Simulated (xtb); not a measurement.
HOSi, charge +1, singlet, geometry from GFN2-xTB (a state made from the parent by changing its charge). Base run: GFN2-xTB run with xtb.

The xtb input:
```
$ xtb mol.xyz --gfn 2 --chrg 1 --uhf 0 --json

# file mol.xyz
3

O     -0.00000000    -0.00000000    -1.02917939
Si     0.00000000     0.00000000     0.45228432
H      0.00000000     0.00000000     1.90145462
```

Variants of this job, named by their change:

```csv
change,ΔE vs base (kcal/mol),SCF cycles
base,0.000,12
charge = 0; multiplicity = 2,-246.4,11
charge = 2; multiplicity = 4,761.5,12
charge = 1; multiplicity = 5,331.1,14
charge = 1; multiplicity = 3,145.3,16
charge = 3; multiplicity = 1,1402.2,16
charge = 2; multiplicity = 2,594.7,13
```

All states are at the same geometry, so the differences are vertical. In GFN-xTB differences between charges lack an empirical shift and aren't ionisation energies, and spin states lack spin polarisation.
